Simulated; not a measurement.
Ac+, configuration [Rn] 7s2.

Method: Dirac Kohn-Sham, PBEsol, spin-unpolarised, spherical densities, point nucleus; computed with a radial shooting solver on a logarithmic mesh with Libxc functionals.

Energy parts (eV):
total: -701493.33
kinetic: 846055.73
electron-nucleus: -1798444.12
Hartree: 262971.37
exchange-correlation: -12076.31

Orbitals (lengths in bohr, moments of r in powers of bohr; r(max) is where P^2 peaks; r(90%) holds 90 % of the orbital's charge):
1s1/2: occ. 2; eigenvalue (eV) -106863.4; r(max) 0.008603; r(90%) 0.0264; <r> 0.01432; small-component weight 1.18e-01
2s1/2: occ. 2; eigenvalue (eV) -19712.22; r(max) 0.05101; r(90%) 0.0938; <r> 0.05942; small-component weight 2.76e-02
2p1/2: occ. 2; eigenvalue (eV) -18984.66; r(max) 0.03672; r(90%) 0.0815; <r> 0.04833; small-component weight 2.77e-02
2p3/2: occ. 4; eigenvalue (eV) -15734.93; r(max) 0.04527; r(90%) 0.0945; <r> 0.05815; small-component weight 2.38e-02
3s1/2: occ. 2; eigenvalue (eV) -4919.485; r(max) 0.1438; r(90%) 0.228; <r> 0.1546; small-component weight 9.43e-03
3p1/2: occ. 2; eigenvalue (eV) -4589.918; r(max) 0.1334; r(90%) 0.220; <r> 0.1455; small-component weight 9.38e-03
3p3/2: occ. 4; eigenvalue (eV) -3847.896; r(max) 0.1505; r(90%) 0.244; <r> 0.1633; small-component weight 8.21e-03
3d3/2: occ. 4; eigenvalue (eV) -3320.864; r(max) 0.1160; r(90%) 0.219; <r> 0.1411; small-component weight 8.10e-03
3d5/2: occ. 6; eigenvalue (eV) -3167.823; r(max) 0.1206; r(90%) 0.226; <r> 0.1463; small-component weight 7.81e-03
4s1/2: occ. 2; eigenvalue (eV) -1226.986; r(max) 0.3209; r(90%) 0.484; <r> 0.3375; small-component weight 3.37e-03
4p1/2: occ. 2; eigenvalue (eV) -1080.287; r(max) 0.3172; r(90%) 0.488; <r> 0.3366; small-component weight 3.27e-03
4p3/2: occ. 4; eigenvalue (eV) -890.1106; r(max) 0.3508; r(90%) 0.539; <r> 0.3725; small-component weight 2.82e-03
4d3/2: occ. 4; eigenvalue (eV) -654.9479; r(max) 0.3393; r(90%) 0.551; <r> 0.3711; small-component weight 2.61e-03
4d5/2: occ. 6; eigenvalue (eV) -619.7094; r(max) 0.3492; r(90%) 0.566; <r> 0.3820; small-component weight 2.50e-03
4f5/2: occ. 6; eigenvalue (eV) -311.4455; r(max) 0.2998; r(90%) 0.587; <r> 0.3761; small-component weight 2.16e-03
4f7/2: occ. 8; eigenvalue (eV) -302.5698; r(max) 0.3042; r(90%) 0.595; <r> 0.3817; small-component weight 2.11e-03
5s1/2: occ. 2; eigenvalue (eV) -268.6645; r(max) 0.6748; r(90%) 1.01; <r> 0.7146; small-component weight 1.04e-03
5p1/2: occ. 2; eigenvalue (eV) -213.4731; r(max) 0.6975; r(90%) 1.07; <r> 0.7478; small-component weight 9.47e-04
5p3/2: occ. 4; eigenvalue (eV) -170.7118; r(max) 0.7700; r(90%) 1.18; <r> 0.8282; small-component weight 7.97e-04
5d3/2: occ. 4; eigenvalue (eV) -90.4715; r(max) 0.8442; r(90%) 1.38; <r> 0.9451; small-component weight 6.11e-04
5d5/2: occ. 6; eigenvalue (eV) -84.2894; r(max) 0.8688; r(90%) 1.43; <r> 0.9747; small-component weight 5.79e-04
6s1/2: occ. 2; eigenvalue (eV) -47.4731; r(max) 1.463; r(90%) 2.27; <r> 1.598; small-component weight 2.44e-04
6p1/2: occ. 2; eigenvalue (eV) -32.1014; r(max) 1.609; r(90%) 2.58; <r> 1.797; small-component weight 1.93e-04
6p3/2: occ. 4; eigenvalue (eV) -25.2410; r(max) 1.802; r(90%) 2.92; <r> 2.026; small-component weight 1.52e-04
7s1/2: occ. 2; eigenvalue (eV) -9.3038; r(max) 3.550; r(90%) 5.59; <r> 3.924; small-component weight 4.19e-05

The highest occupied level is 7s1/2 at -9.304 eV. The density falls to 0.001 e/bohr^3 at r = 5.14 bohr. Summed over all electrons, <r^2> = 87.44 bohr^2, which gives a Langevin (diamagnetic) susceptibility term of -69.2 x 10^-6 cm^3/mol. For comparison, the ionisation energy in NIST's Atomic Spectra Database is 11.75 eV (semi-empirical). In exact Kohn-Sham theory the highest level is minus the ionisation energy, but local and semilocal functionals leave it too shallow, through self-interaction and a potential that decays too fast; potentials with the right tail come closer.

Cost: the calculation behind this took 0.22 s (wall time) on one thread (processor not recorded).
